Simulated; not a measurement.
Molecule: C$_{4}$H$_{5}$, net charge 0, doublet state. It need not be the lowest isomer of its formula. 
Geometry from a B3LYP-D3(BJ)/def2-TZVP optimisation:
SMILES: [CH2]C1=CC1
```xyz
9

C      1.5995     0.1515    -0.1537
C      0.2550     0.0828     0.0121
C     -0.9022     0.5682     0.4947
C     -0.9983    -0.6972    -0.2803
H      2.1338    -0.6062    -0.7095
H      2.1689     0.9695     0.2686
H     -1.4378     1.3190     1.0464
H     -1.1757    -1.6355     0.2450
H     -1.4136    -0.6788    -1.2877
```
Charge 0, spin multiplicity 2.

Total electronic energies in hartree. Cores are frozen in the correlated levels unless marked. UHF or UKS for open shells. Spin-orbit coupling is left out. No relativistic terms. CBS(X,Y): correlation extrapolated as X^-3; Hartree-Fock from the larger set. [CCSD(T)-MP2]/basis is that difference in the basis named.

The UHF reference is spin-contaminated (<S^2> 0.19 over the pure value in the largest basis). 

```json
[
 {"level": "BLYP-D3(BJ)/def2-TZVPD", "program": "unnamed code + dftd3", "energy (Eh)": "-155.29553"},
 {"level": "revPBE-D4/def2-TZVPD", "program": "unnamed code + dftd4", "energy (Eh)": "-155.33637"},
 {"level": "B3LYP/def2-TZVPD", "program": "unnamed code", "energy (Eh)": "-155.36230"},
 {"level": "B2GP-PLYP-D4/def2-TZVPD", "program": "unnamed code + dftd4", "energy (Eh)": "-155.16969"},
 {"level": "RI-MP2/aug-cc-pVTZ", "program": "unnamed code", "energy (Eh)": "-154.93449"},
 {"level": "RI-MP2/aug-cc-pVQZ", "program": "unnamed code", "energy (Eh)": "-154.97758"},
 {"level": "SCS-MP2/aug-cc-pVDZ", "program": "unnamed code", "energy (Eh)": "-154.78467"},
 {"level": "CCSD(T)/cc-pVDZ", "program": "unnamed code", "energy (Eh)": "-154.84150"},
 {"level": "RI-MP2/CBS(aug-cc-pVTZ,aug-cc-pVQZ)+[CCSD(T)-MP2]/aug-cc-pVTZ", "program": "unnamed code", "energy (Eh)": "-155.0748"}
]
```

Totals of different functionals don't rank their quality; only differences between species are comparable.
